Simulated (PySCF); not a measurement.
SnMeEt3, C7H18Sn.
Structure used (PBE0-D3(BJ)/def2-SVP), in Å, numbered top down from 1:
```xyz
26
C7H18Sn angstrom
Sn    -0.0131    0.0030   -0.0232
C     -0.1109   -0.0139    2.1356
H      0.3692   -0.9184    2.5369
H     -1.1579    0.0019    2.4718
H      0.4012    0.8665    2.5509
C      2.0682   -0.0672   -0.6303
C      2.8260   -1.2611   -0.0641
H      2.5350    0.8799   -0.3128
H      2.0939   -0.0696   -1.7323
H      3.8813   -1.2729   -0.3855
H      2.8259   -1.2603    1.0380
H      2.3830   -2.2182   -0.3843
C     -0.9334    1.8310   -0.7433
C     -0.2970    3.0912   -0.1709
H     -2.0059    1.7834   -0.4925
H     -0.8731    1.8247   -1.8440
H     -0.7970    4.0074   -0.5283
H     -0.3414    3.1100    0.9301
H      0.7657    3.1759   -0.4506
C     -1.0709   -1.7263   -0.7951
C     -2.4998   -1.8467   -0.2818
H     -0.4818   -2.6201   -0.5312
H     -1.0516   -1.6582   -1.8953
H     -3.0145   -2.7318   -0.6928
H     -2.5338   -1.9362    0.8162
H     -3.1085   -0.9681   -0.5512
```

Level of theory: PySCF 2.14.0, density-fitted response routines, TDDFT CAM-B3LYP/def2-SVPD, vertical, gas phase, core orbitals frozen in the response, def2 core potentials past Kr. Spin–orbit coupling is left out.

Ground-to-excited transition dipoles (e·a0, same axes as the geometry; the sign carries no meaning), for the states with f of 0.002 or more among the lowest 8:

| state | E (eV) | μx | μy | μz |
| --- | --- | --- | --- | --- |
| S1 | 6.625 | -0.522 | 0.057 | -0.027 |
| S2 | 6.628 | -0.056 | -0.526 | -0.012 |
| S3 | 6.918 | 0.034 | 0.006 | -0.734 |
| S4 | 7.247 | -0.012 | -0.062 | -0.283 |
| S5 | 7.255 | -0.234 | -0.003 | 0.021 |
| S6 | 7.265 | -0.006 | -0.205 | 0.093 |
| S8 | 7.452 | -0.111 | -0.387 | -0.014 |

Q: What oscillator strength does each state have?

A: f = (2/3) ΔE |μ|² with ΔE in hartree (27.2114 eV).

```json
{"state": "S1", "|μ|² (au)": "0.276", "|μ| (D)": "1.34", "f": "0.045"}
{"state": "S2", "|μ|² (au)": "0.280", "|μ| (D)": "1.35", "f": "0.046"}
{"state": "S3", "|μ|² (au)": "0.540", "|μ| (D)": "1.87", "f": "0.092"}
{"state": "S4", "|μ|² (au)": "0.084", "|μ| (D)": "0.74", "f": "0.015"}
{"state": "S5", "|μ|² (au)": "0.055", "|μ| (D)": "0.60", "f": "0.010"}
{"state": "S6", "|μ|² (au)": "0.051", "|μ| (D)": "0.57", "f": "0.009"}
{"state": "S8", "|μ|² (au)": "0.163", "|μ| (D)": "1.03", "f": "0.030"}
```

Q: Which bond between heavy atoms lies closest to the direction of the S3 transition dipole?

A: Sn1–C2, at 0° from it; next C20–C21 at 68°.

Q: What angle do the transition dipoles of S4 and S8 make?

A: |cos θ| = |μa·μb| / (|μa| |μb|) = 0.25, so θ ≈ 75° (taken between 0 and 90°, since the signs are arbitrary).

Q: What peak molar absorption coefficient would the strongest computed level give as a lone Gaussian band 0.4 eV wide at half height?

A: ε(max) = 2.175×10⁸ f / FWHM, with the width in cm⁻¹. S3: 2.175×10⁸ × 0.0916 / 3226 ≈ 6200 L mol⁻¹ cm⁻¹.

One conformer stands for the species.

Run time: the TDDFT CAM-B3LYP/def2-SVPD run behind this (26 atoms in its input) took 6.3 min of wall time on one thread of Intel Xeon at 2.5 GHz, with a peak memory of 2 GiB. The host was shared with other jobs, which can slow a run.
